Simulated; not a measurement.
`BOC(F)B[SiH3]` + `O[SiH3]` → `[SiH3]BO[SiH3]` + `BOCF`  (ligand exchange at a B–C bond)

Isolated molecules relaxed with PBE0-D4/def2-TZVP; ΔE leaves out vibrations. CBS: MP2 limit from def2 TZ/QZ plus the TZ coupled-cluster correction, frozen cores. Functionals use def2-TZVPP. One conformer a species, not always the lowest.

| level | ΔE (kJ/mol) |
| --- | --- |
| B2PLYP | -158.5 |
| PBE | -150.2 |
| r2SCAN | -151.9 |
| PBE0 | -153.5 |
| MP2/def2-TZVPP | -156.6 |
| HF/def2-QZVPP | -167.6 |
| HF/CBS(def2) | -167.8 |
| MP2/CBS(def2) | -154.0 |

Problem. What does CCSD(T)/CBS give? (Best estimate.)

Solution. Computed: -152.0 kJ/mol. The listed levels differ from it by -6.5, 1.8, 0.1, -1.5, -4.6, -15.6, -15.8, -2.0 kJ/mol.

Largest T1 diagnostic among the species: 0.014.

In def2-TZVPP, CCSD(T) changes the Hartree–Fock value by +11.8 kJ/mol (the triples alone add +0.9 kJ/mol) and MP2 changes it by +9.9 kJ/mol. From PBE to PBE0 (25 % exact exchange), in def2-TZVPP and without D4, ΔE moves by −3.3 kJ/mol.

CCSD(T)/CBS has its own doubt, a few kJ/mol and more with outer-core shells, so smaller differences from it don't rank the levels.

Wall-clock times of runs on species here (6 to 13 atoms): PBE0-D4/def2-TZVPP single point (4 runs), 1 to 4.3 s each; CCSD(T)/def2-TZVPP single point (4 runs), 5.5 s to 19 min each. They ran on 2 to 4 threads of Arm Neoverse V1 or Arm Neoverse V2 (where recorded). Some hosts were shared with other jobs. The program was a development build.
